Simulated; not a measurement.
A set of 12 reactions (group exchange), with CCSD(T)/CBS values in kJ/mol:

```json
{"reaction": "`[Cl][GeH]` + `C=C(F)Cl` → `[Cl][Ge][Cl]` + `C=CF`", "ΔE": "-203.5"}
{"reaction": "`[SiH3]S[SiH2]S[SiH3]` + `CC(C)F` → `C[SiH2]S[SiH3]` + `CC(F)S[SiH3]`", "ΔE": "93.8"}
{"reaction": "`NC[Se][SiH3]` + `CSC(C)F` → `CC(F)S[SiH3]` + `C[Se]CN`", "ΔE": "2.8"}
{"reaction": "`CO[SiH](Br)OC` + `C=CC` → `C=CC[SiH](OC)OC` + HBr", "ΔE": "105.3"}
{"reaction": "`N[B]([SiH3])[SbH2]` + CH₄ → `CB(N)[SiH3]` + `[SbH3]`", "ΔE": "20.8"}
{"reaction": "`OC[SiH2][AsH2]` + `CC` → `CCCO` + `[SiH3][AsH2]`", "ΔE": "12.7"}
{"reaction": "`OCCOCCO` + `C=COC` → `C=COCCO` + `COCCO`", "ΔE": "-9.0"}
{"reaction": "`CO[Si]1(F)CO1` + `FCCCl` → `F[SiH]1CO1` + `COC(F)CCl`", "ΔE": "134.0"}
{"reaction": "`NC[SiH]([SiH3])S` + `[OH][SnH]([F])[F]` → `[OH][Sn]([F])([F])[SiH3]` + `NC[SiH2]S`", "ΔE": "-39.2"}
{"reaction": "`CCC(CC)CC` + `CC#CCCCC` → `CCCC#CCCCC` + `CCCCC`", "ΔE": "-1.6"}
{"reaction": "`[SiH3]NB[SeH]` + SiH₄ → `[SiH3]BN[SiH3]` + H₂Se", "ΔE": "89.0"}
{"reaction": "`CN(C)[SiH](O)O` + `[SiH3]Cl` → `O[SiH](O)[SiH2]Cl` + `CNC`", "ΔE": "89.3"}
```

Computed with an electronic-structure code on PBE0-D4/def2-TZVP structures; ΔE is electronic, products minus reactants. CBS: MP2 limit from def2 TZ/QZ plus the TZ coupled-cluster correction, frozen cores. This one scheme is used for every species. Functionals use def2-TZVPP. B3LYP here is the variant with VWN-RPA as its local correlation; programs differ in this. Elements past krypton have def2 core potentials. For As, Br, Ge, Sb, Se, Sn outer-core shells are correlated without core-valence functions, which leaves a few kJ/mol of doubt a bond. Scalar relativity is left out up to krypton. Each species was taken in one conformer, which may not be the lowest.

Question: Give the mean, mean absolute and largest difference (level minus CCSD(T)/CBS, kJ/mol) for: PBE-D4, ωB97X-V, B2PLYP, PBE, r2SCAN, PBE0, B3LYP, HF/def2-TZVPP, SCS-MP2/def2-TZVPP, CCSD(T)/def2-TZVPP, HF/def2-QZVPP, MP2/def2-QZVPP, MP2/CBS(def2), CCSD/CBS(def2). (An estimate is asked.)

Answer: The calculation gave: 
```tsv
level	mean	mean absolute	largest
PBE-D4	-4.1	6.9	-20.0
ωB97X-V	-2.1	4.1	-10.9
B2PLYP	-2.0	2.8	-8.2
PBE	-5.4	7.1	-22.9
r2SCAN	-2.0	3.5	-8.4
PBE0	-3.2	4.9	-15.8
B3LYP	-4.5	5.2	-13.3
HF/def2-TZVPP	-1.2	7.1	-18.0
SCS-MP2/def2-TZVPP	0.7	2.8	8.7
CCSD(T)/def2-TZVPP	-0.7	3.1	6.5
HF/def2-QZVPP	-1.2	7.4	-18.2
MP2/def2-QZVPP	2.3	3.4	9.8
MP2/CBS(def2)	2.6	4.3	9.9
CCSD/CBS(def2)	-0.1	1.2	3.4
```

The largest T1 diagnostic in the set is 0.015, for `[OH][SnH]([F])[F]` (customary mark 0.02).

CCSD(T)/CBS is a level of theory with its own doubt, and the functionals carry their triple-zeta basis error, so these figures describe this set and don't rank the functionals.

Wall times of runs on species here (2 to 25 atoms): PBE-D4/def2-TZVPP single point (47 runs), 0.3 to 12 s each on 2 to 4 threads, plus one NVIDIA H100 GPU for 11 of the runs; wB97X-V/def2-TZVPP single point (47 runs), 0.75 to 15 s each on 2 to 4 threads, plus one NVIDIA H100 GPU for 11 of the runs; PBE0-D4/def2-TZVP relaxation (47 runs), 0.85 s to 1.9 min each on 2 to 4 threads, plus one NVIDIA H100 GPU for 13 of the runs; PBE0-D4/def2-TZVP vibrational analysis (25 runs), 1.7 s to 4.3 min each on 2 to 4 threads. They ran on various AMD EPYC and Arm Neoverse processors (where recorded). Some hosts and some GPUs were shared, so the times are rough. The program was a development build.
